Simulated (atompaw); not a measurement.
# Scattering properties, PAW (atompaw) potential for Ir

Ir (Z = 77), PAW, made with atompaw 4.2.0.5 (PBEsol, scalar-relativistic). Core [Xe] 4f14, reference 5d7 6s0.5 6p0 (charge +1.5). Waves: 6s (bound): rc 3.00 bohr; 6s channel at 0.65 Ry: rc 2.50 bohr; 6p (bound, empty): rc 3.00 bohr; 6p channel at -0.4 Ry: rc 3.00 bohr; 5d (bound): rc 2.40 bohr; 5d channel at -0.7 Ry: rc 3.00 bohr. Local part: bessel scheme, radius 2.35 bohr. Core correction: smooth core density matched at 1.85 bohr. Augmentation charge: sinc compensation charge, radius 2.95 bohr; PAW radius 3.00 bohr; waves and projectors: custom polynom vanderbiltortho.

The phase is arctan(r·u′/u) with u = r·R(r), unwrapped; energies in Ry, scanned from -3 to 5 Ry. A pole is an energy at which the radial function vanishes at the test radius. The pseudo phase is shifted by a multiple of π to meet the all-electron one at the reference energy, and phase errors are pseudo minus all-electron; the curves can meet again beyond the range given. Levels narrower than the energy grid can be missing from the lists of poles.

Task: For each channel, where are the poles, and over which energies does the pseudopotential scatter like the atom?

Result:

```tsv
channel	radius (bohr)	reference energy (Ry)	poles, all-electron	poles, pseudo	unbroken range about the reference energy with phases within 0.05 rad	phase error 1 Ry above the reference energy (rad)
s	3.00	-1.28	-0.27	-0.27, 4.61	below 2.4	-0.000
p	3.00	-0.77	1.03	1.00, 2.79	below 1.9	-0.000
d	3.00	-1.46	-1.28, 3.31	-1.28, 3.78	below 0.7	+0.000
```

Phases in the p channel:

```
E (Ry)  all-electron  pseudo
 -3.00         1.320   1.319
 -2.76         1.301   1.300
 -2.52         1.277   1.276
 -2.28         1.247   1.246
 -2.04         1.206   1.206
 -1.80         1.149   1.149
 -1.56         1.063   1.063
 -1.32         0.918   0.918
 -1.08         0.642   0.642
 -0.84         0.088   0.088
 -0.60        -0.619  -0.619
 -0.36        -1.046  -1.046
 -0.12        -1.257  -1.257
  0.12        -1.375  -1.375
  0.36        -1.450  -1.451
  0.60        -1.503  -1.504
  0.84        -1.544  -1.546
  1.08        -1.577  -1.581
  1.32        -1.606  -1.614
  1.56        -1.633  -1.649
  1.80        -1.658  -1.693
  2.04        -1.685  -1.773
  2.28        -1.714  -2.179
  2.52        -1.746  -4.516
  2.76        -1.786  -4.701
  3.00        -1.838  -4.763
  3.24        -1.910  -4.803
  3.48        -2.022  -4.836
  3.72        -2.218  -4.870
  3.96        -2.610  -4.907
  4.20        -3.298  -4.950
  4.44        -3.891  -5.007
  4.68        -4.192  -5.087
  4.92        -4.348  -5.208
```

Time and hardware: the atompaw run behind this took 5 s on one thread (processor not recorded).
